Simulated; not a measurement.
Reaction (formal exchange of groups at the Si–O bond): `C=C[Si](N)(O)[SiH3]` + SiH₄ → `C=C[Si](N)([SiH3])[SiH3]` + H₂O

Computed with an electronic-structure code on PBE0-D4/def2-TZVP structures; ΔE is electronic, products minus reactants. CCSD(T)/CBS adds triple-zeta CCSD(T) − MP2 to the extrapolated MP2 energy (def2 sets, frozen cores). This one scheme is used for every species. Each species was taken in one conformer, which may not be the lowest.

```tsv
species	MP2/CBS(def2) energy (Eh)
`C=C[Si](N)(O)[SiH3]`	-789.51962
SiH₄	-291.42938
`C=C[Si](N)([SiH3])[SiH3]`	-1004.54234
H₂O	-76.36589
```

(1) Work out ΔE.

Largest T1 diagnostic among the species: 0.013.

Results:

(1) ΔE = (-1004.54234) + (-76.36589) − (-789.51962) − (-291.42938) = 0.04077 Eh = +1.11 eV. CCSD(T)/CBS gives +1.08 eV.

From PBE to PBE0 (25 % exact exchange), in def2-TZVPP and without D4, ΔE moves by +0.05 eV. The D4 term adds −0.09 eV with B3LYP and −0.06 eV with PBE0; it sums over pairs of atoms, weighted by their polarisabilities, and B3LYP, whose exchange is more repulsive, gets the larger term.

B3LYP here is the variant with VWN-RPA as its local correlation; programs differ in this.

Wall times of runs on species here: PBE0-D4/def2-TZVP relaxation (4 runs), 0.8 to 44 s each. They ran on 2 to 3 threads of AMD EPYC 7R13 (where recorded), plus one NVIDIA H100 GPU for 2 of the runs. Some shared hosts and GPUs; development build.
